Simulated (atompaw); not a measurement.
**Plane-wave convergence, PAW (atompaw) potential for hafnium (Hf)**

atompaw 4.2.0.5 input, output lines left out:

```
Hf 72
GGA-PBE scalarrelativistic loggrid 2001 logderivrange -3 5 201
6 6 5 4 0 0
6 0 1
6 1 0
5 2 2
0 0 0
c
c
c
c
c
v
c
c
c
c
v
c
c
v
c
2
3.00 2.50 2.65 1.90
y
-0.4
n
y
-0.05
n
y
2
n
custom polynom vanderbiltortho besselshape
bessel
2.80
2.80
3.00
3.00
2.20
2.20
```

The pseudo-atom Hamiltonian at the reference potential is diagonalised in spherical Bessel functions j_l(qr) that vanish at 20 bohr, with q² up to the cutoff. All-electron valence levels (Ry): 6s -0.8067, 6p -0.4674, 5d -0.6767.

How do the lowest levels (Ry) of each channel move with the cutoff, and are there ghosts?

```csv
cutoff (Ry),s #1,s #2,s #3,p #1,p #2,p #3,d #1,f #1,Σ f·Δε (mRy)
8,-3.9022,-0.8065,-0.2320,-4.2339,-0.4672,-0.1444,-0.5590,-0.0689,235.5
10,-4.2739,-0.8065,-0.2320,-4.2533,-0.4672,-0.1445,-0.6208,-0.0689,112.0
12,-4.3308,-0.8066,-0.2320,-4.2554,-0.4673,-0.1445,-0.6562,-0.0689,40.9
15,-4.3326,-0.8066,-0.2320,-4.2557,-0.4674,-0.1445,-0.6711,-0.0689,11.1
18,-4.3551,-0.8067,-0.2320,-4.2557,-0.4674,-0.1445,-0.6760,-0.0689,1.4
21,-4.3659,-0.8067,-0.2320,-4.2557,-0.4674,-0.1445,-0.6761,-0.0689,1.2
25,-4.3680,-0.8067,-0.2320,-4.2558,-0.4674,-0.1445,-0.6762,-0.0689,1.0
30,-4.3689,-0.8067,-0.2320,-4.2560,-0.4674,-0.1445,-0.6765,-0.0689,0.4
35,-4.3712,-0.8067,-0.2320,-4.2560,-0.4674,-0.1445,-0.6766,-0.0689,0.1
40,-4.3716,-0.8067,-0.2320,-4.2560,-0.4674,-0.1445,-0.6766,-0.0689,0.1
400,-4.3727,-0.8067,-0.2320,-4.2561,-0.4674,-0.1445,-0.6767,-0.0689,0.0
```

Result: ghost states, extra bound levels that the all-electron valence spectrum of the same l lacks: s at -59.5 eV, p at -57.9 eV (a true bound ghost makes a file unfit for plane-wave use); 10 mRy is reached at 18 Ry and 1 mRy at 30 Ry.

Cost: the atompaw run behind this took 36 s of wall time on one thread (processor not recorded).
